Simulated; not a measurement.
A set of 12 reactions (group exchange), with CCSD(T)/CBS values in kJ/mol:

```tsv
reaction	ΔE
`[NH2][In]([NH2])[Cl]` + CH₄ → `[CH3][In]([NH2])[Cl]` + NH₃	19.8
`C=NC=N` + `C=S` → `N=CC=S` + `C=N`	-8.6
`BCN(B)C` + `C[SiH2]S[SiH3]` → `BC[SiH2]S[SiH3]` + `BN(C)C`	-23.8
`C=C=C[SiH2]C` + `FCSS` → `C[SiH2]CSS` + `C=C=CF`	33.7
`O[SiH2]O[SiH]1C=C1` + `FBBr` → `O[SiH2]B(F)Br` + `O[SiH]1C=C1`	146.4
`[SiH3][SiH2]Br` + `C[SiH3]` → `C[SiH2][SiH2]Br` + SiH₄	-2.0
`C[CH2][In]([NH2])[SH]` + `CCC` → `C[CH2][In]([NH2])[CH](C)C` + H₂S	131.8
`CN[SiH2]CN` + `OBCl` → `NCB(O)Cl` + `CN[SiH3]`	-1.2
`C[Si](C)(C)Cl` + `C=C[Si](F)(F)Cl` → `C[Si](C)(Cl)/C=C\[Si](F)(F)Cl` + CH₄	3.9
`[SiH3]OC[TeH]` + `CF` → `FC[TeH]` + `CO[SiH3]`	8.2
`[SiH3][CH](S)[SbH2]` + `C#[C][GeH3]` → `C#[C][GeH2][SbH2]` + `[SiH3]CS`	-68.7
`NB(F)[TeH]` + `C#CC` → `C#CC[TeH]` + `NBF`	74.4
```

Gas-phase electronic energies from the program, PBE0-D4/def2-TZVP geometries. CCSD(T)/CBS adds triple-zeta CCSD(T) − MP2 to the extrapolated MP2 energy (def2 sets, frozen cores). This one scheme is used for every species. DFT in def2-TZVPP. Elements past krypton have def2 core potentials. For Br, Ge, In, Sb, Te outer-core shells are correlated without core-valence functions, which leaves a few kJ/mol of doubt a bond. Scalar relativity is left out up to krypton. Each species was taken in one conformer, which may not be the lowest.

Question: Give the mean, mean absolute and largest difference (level minus CCSD(T)/CBS, kJ/mol) for: r2SCAN-D4, PBE0-D4, ωB97X-V, PBE, PBE0, HF/def2-TZVPP, MP2/def2-TZVPP, SCS-MP2/def2-TZVPP, CCSD(T)/def2-TZVPP, HF/def2-QZVPP, MP2/def2-QZVPP, SCS-MP2/def2-QZVPP, HF/CBS(def2), CCSD/CBS(def2). (Estimate.)

Answer: Computed: 
```tsv
level	mean	mean absolute	largest
r2SCAN-D4	-0.1	4.0	9.7
PBE0-D4	-1.9	4.7	-14.7
ωB97X-V	0.3	2.8	5.9
PBE	-2.4	6.0	-24.8
PBE0	-0.6	6.7	-15.7
HF/def2-TZVPP	8.0	13.4	31.0
MP2/def2-TZVPP	0.2	2.3	7.4
SCS-MP2/def2-TZVPP	1.1	2.0	10.3
CCSD(T)/def2-TZVPP	-0.4	0.8	-1.4
HF/def2-QZVPP	8.4	13.6	30.3
MP2/def2-QZVPP	0.6	2.3	7.8
SCS-MP2/def2-QZVPP	1.6	2.3	10.6
HF/CBS(def2)	8.4	13.6	30.2
CCSD/CBS(def2)	1.1	2.1	4.0
```

The largest T1 diagnostic in the set is 0.016, for `C=S` (customary mark 0.02).

CCSD(T)/CBS is a level of theory with its own doubt, and the functionals carry their triple-zeta basis error, so these figures describe this set and don't rank the functionals.

Wall-clock times of runs on species here (3 to 21 atoms): PBE0-D4/def2-TZVPP single point (47 runs), 0.25 to 12 s each on 2 to 4 threads, plus one NVIDIA H100 GPU for 3 of the runs; wB97X-V/def2-TZVPP single point (47 runs), 0.45 to 23 s each on 2 to 4 threads, plus one NVIDIA H100 GPU for 3 of the runs; PBE0-D4/def2-TZVP relaxation (47 runs), 0.6 s to 3.1 min each on 2 to 4 threads, plus one NVIDIA H100 GPU for 3 of the runs; PBE0-D4/def2-TZVP vibrational analysis (36 runs), 1.7 s to 5 min each on 2 to 4 threads. They ran on various AMD EPYC, Arm Neoverse and Intel Xeon processors (where recorded). Some hosts and some GPUs were shared, and the program was a development build.
